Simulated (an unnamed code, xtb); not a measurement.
One start relaxed at several levels (xtb for GFN2-xTB, else the unnamed code in def2-TZVP; the unnamed code runs unrestricted): C3H9Ge (intended: SMILES C[C](C)[GeH3]), every atom displaced at random, sigma 0.40 A.

```xyz
13

C     -1.1990     0.5956     1.0382
C     -0.4730    -0.0227     0.5163
C      1.0643    -2.0141     0.4752
Ge     0.0654     0.7216    -1.3687
H     -1.8391    -0.9072     0.8285
H     -0.6600     0.8811     1.7037
H     -2.5859     1.0000    -0.1545
H      0.7091    -2.7362     0.5175
H      1.7652    -0.4753     0.4602
H      1.8120    -0.7625     1.3032
H      1.8022     0.9763    -0.7749
H      0.1874     0.3988    -2.9150
H     -0.6486     2.3447    -1.6297
```
Charge 0, spin multiplicity 2.

Bonds are judged by distance (1.2 times the sum of covalent radii, 1.32 for bridging hydrogen, 1.5 where pieces are held stiffly; atoms across a flat four-ring of two O, N, S or halogen bridges, and doubly bridged s-block atoms, are not joined).

The multiplicity alone is fixed; the levels may sit in different spatial states.

| level | first stationary point | lowering from it (kcal/mol) | final structure | point group | C–C bonds (Å) | C–Ge bonds (Å) | C–H bonds (Å) | lowest mode (cm⁻¹) | rough cost (core-s, shared machine) |
|---|---|---|---|---|---|---|---|---|---|
| GFN2-xTB | minimum | 0.0 | same bonds | C1 | 1.486 | 1.921 | 1.089 to 1.095 | 55 | - |
| PBE | minimum of the loosely bound pieces | 0.0 | complex of C3H7Ge + H2 (closest contact H···H 3.0 Å) | C1 | 1.308 to 1.518 | 1.980 | 1.089 to 1.102 | 24 | 1000 |
| B3LYP (VWN5) | very flat minimum (lowest mode 8 cm⁻¹; its symmetry is not resolved) | 0.0 | separated C3H7Ge + H2 (closest contact H···H 3.5 Å) | C1 | 1.301 to 1.520 | 1.978 | 1.081 to 1.093 | 8 | 2000 |

GFN2-xTB: This xTB method has no spin polarisation; the multiplicity only sets the occupations.
PBE: Another start of this set ends 49.6 kcal/mol lower at this level (the intended structure, SMILES C[C](C)[GeH3]; Cs).
PBE, B3LYP (VWN5): At the end point <S²> = 0.76.
PBE, B3LYP (VWN5): Which piece holds the spin is not read from the run.
PBE, B3LYP (VWN5): Distances between the pieces and their soft modes are only loosely converged.
B3LYP (VWN5): Another start of this set ends 47.8 kcal/mol lower at this level (the intended structure, SMILES C[C](C)[GeH3]; Cs).
